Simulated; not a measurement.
The nobelium ion No3+, configuration [Rn] 5f13.

All-electron calculation, scalar-relativistic Kohn-Sham, PBE, spin-unpolarised, spherical densities, point nucleus. Program: a radial shooting solver on a logarithmic mesh with Libxc functionals.

Energy parts (eV):
| part | energy |
|---|---|
| total | -995683.93 |
| kinetic | 1239344.52 |
| electron-nucleus | -2581291.04 |
| Hartree | 361806.60 |
| exchange-correlation | -15544.01 |

Orbitals (lengths in bohr, moments of r in powers of bohr; r(max) is where P^2 peaks):
1s: occ. 2; eigenvalue (eV) -150507.1; r(max) 0.006595; <r^2> 0.0001914; <1/r> 151.4
2s: occ. 2; eigenvalue (eV) -29346.88; r(max) 0.04071; <r^2> 0.002822; <1/r> 35.68
2p: occ. 6; eigenvalue (eV) -23285.23; r(max) 0.03613; <r^2> 0.002707; <1/r> 27.63
3s: occ. 2; eigenvalue (eV) -7664.064; r(max) 0.1163; <r^2> 0.01817; <1/r> 12.96
3p: occ. 6; eigenvalue (eV) -6022.507; r(max) 0.1221; <r^2> 0.02052; <1/r> 10.75
3d: occ. 10; eigenvalue (eV) -4839.011; r(max) 0.1004; <r^2> 0.01727; <1/r> 9.832
4s: occ. 2; eigenvalue (eV) -2085.255; r(max) 0.2580; <r^2> 0.08212; <1/r> 5.674
4p: occ. 6; eigenvalue (eV) -1552.528; r(max) 0.2815; <r^2> 0.09939; <1/r> 4.814
4d: occ. 10; eigenvalue (eV) -1101.427; r(max) 0.2840; <r^2> 0.1073; <1/r> 4.337
4f: occ. 14; eigenvalue (eV) -651.1491; r(max) 0.2421; <r^2> 0.1005; <1/r> 3.996
5s: occ. 2; eigenvalue (eV) -505.9843; r(max) 0.5227; <r^2> 0.3315; <1/r> 2.636
5p: occ. 6; eigenvalue (eV) -334.3911; r(max) 0.5884; <r^2> 0.4327; <1/r> 2.218
5d: occ. 10; eigenvalue (eV) -178.3790; r(max) 0.6541; <r^2> 0.5801; <1/r> 1.867
5f: occ. 13; eigenvalue (eV) -36.6813; r(max) 0.7803; <r^2> 1.225; <1/r> 1.318
6s: occ. 2; eigenvalue (eV) -94.4461; r(max) 1.090; <r^2> 1.582; <1/r> 1.120
6p: occ. 6; eigenvalue (eV) -54.6205; r(max) 1.333; <r^2> 2.546; <1/r> 0.8572
6d: occ. 0; eigenvalue (eV) -23.6333; r(max) 1.889; <r^2> 5.882; <1/r> 0.5518
7s: occ. 0; eigenvalue (eV) -25.2356; r(max) 2.608; <r^2> 8.979; <1/r> 0.4426

The highest occupied level is 5f at -36.681 eV. Summed over all electrons, <r^2> = 47.02 bohr^2, which gives a Langevin (diamagnetic) susceptibility term of -37.2 x 10^-6 cm^3/mol. For comparison, the ionisation energy in NIST's Atomic Spectra Database is 41.5 eV (semi-empirical). In exact Kohn-Sham theory the highest level is minus the ionisation energy, but local and semilocal functionals leave it too shallow, through self-interaction and a potential that decays too fast; potentials with the right tail come closer. The density falls to 0.001 e/bohr^3 at r = 3.24 bohr.

Beside tabulated values, note that spin-unpolarised runs miss the spin-polarisation part of the exchange energy of open shells, and scalar-relativistic runs lack spin-orbit coupling.

Time and hardware: the calculation behind this took 0.29 s on one thread (processor not recorded).
